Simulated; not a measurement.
The numbers below are computed, except where a source is named.
Species: Ne2+. Configuration: [He] 2s2 2p4. Code: a radial shooting solver on a logarithmic mesh with Libxc functionals. Model: scalar-relativistic Kohn-Sham, BLYP, spin-unpolarised, spherical densities, finite nucleus; Fermi nuclear charge, rms radius 3.0055 fm.

Normalised radial functions P(r) = r R(r), r in bohr:

| r | 2s | 2p |
|---|---|---|
| 0.01134 | 0.1584 | 0.0041 |
| 0.01385 | 0.1885 | 0.0060 |
| 0.01692 | 0.2229 | 0.0089 |
| 0.02083 | 0.2633 | 0.0131 |
| 0.02545 | 0.3062 | 0.0191 |
| 0.03133 | 0.3540 | 0.0282 |
| 0.03827 | 0.4010 | 0.0406 |
| 0.04674 | 0.4459 | 0.0581 |
| 0.05755 | 0.4857 | 0.0835 |
| 0.07029 | 0.5108 | 0.1172 |
| 0.08654 | 0.5144 | 0.1646 |
| 0.1057 | 0.4866 | 0.2248 |
| 0.1291 | 0.4178 | 0.3018 |
| 0.159 | 0.2938 | 0.4010 |
| 0.1942 | 0.1193 | 0.5142 |
| 0.239 | -0.1160 | 0.6462 |
| 0.292 | -0.3792 | 0.7783 |
| 0.3566 | -0.6516 | 0.9026 |
| 0.4391 | -0.9043 | 1.0053 |
| 0.5363 | -1.0743 | 1.0584 |
| 0.6603 | -1.1377 | 1.0489 |
| 0.8064 | -1.0768 | 0.9713 |
| 0.985 | -0.9129 | 0.8339 |
| 1.213 | -0.6780 | 0.6491 |
| 1.481 | -0.4448 | 0.4602 |
| 1.824 | -0.2440 | 0.2837 |
| 2.228 | -0.1140 | 0.1541 |
| 2.721 | -0.0428 | 0.0701 |

2s: eigenvalue -77.994 eV, 1 radial node at r = 0.217 bohr, <r> = 0.830 bohr, 90 % of the charge inside 1.31 bohr. 2p: eigenvalue -54.860 eV, 0 radial nodes, <r> = 0.812 bohr, 90 % of the charge inside 1.37 bohr.

The calculation behind this needed 0.06 s (wall time) on one thread of Arm Neoverse V2. The host was shared with other jobs.
